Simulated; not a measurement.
The numbers below are computed, except where a source is named.
These are the eigenvalues of the occupied orbitals of an atom or ion with whole-number occupations (eV). Level of theory: scalar-relativistic Kohn-Sham, PBEsol, spin-polarised, spherical densities, finite nucleus; Fermi nuclear charge, rms radius of each element as measured or else 0.836 A^(1/3) + 0.57 fm (a radial shooting solver on a logarithmic mesh with Libxc functionals).

orbital  eigenvalue
1s up     -115813.7
1s down   -115811.9
2s up     -23958.42
2s down   -23955.63
2p up     -20484.52
2p down   -20482.01
3s up     -8109.429
3s down   -8104.829
3p up     -7133.745
3p down   -7128.854
3d up     -6299.321
3d down   -6294.704
4s up     -3824.209
4p up     -3463.599
4p down   -3450.949
4d up     -3131.969
4f up     -2840.456

Which element is it, and in what charge state? The configuration may be excited. Open shells, if any, are filled with parallel spins first.

Answer. Z = 91, protactinium, charge +54: Pa54+ in [Ar] 3d10 4s1 4p6 4d1 4f1. The list shows which subshells hold electrons but not how many an open one holds; the 1s level, -4256.1 hartree, gives Z - s = 92.3 by -(Z - s)^2/2, which with screening and relativity narrows Z to a few neighbours, and the depths of the outer levels then fix element, charge and occupations together.

Time and hardware: the calculation behind this took 0.17 s (wall time) on one thread (processor not recorded).
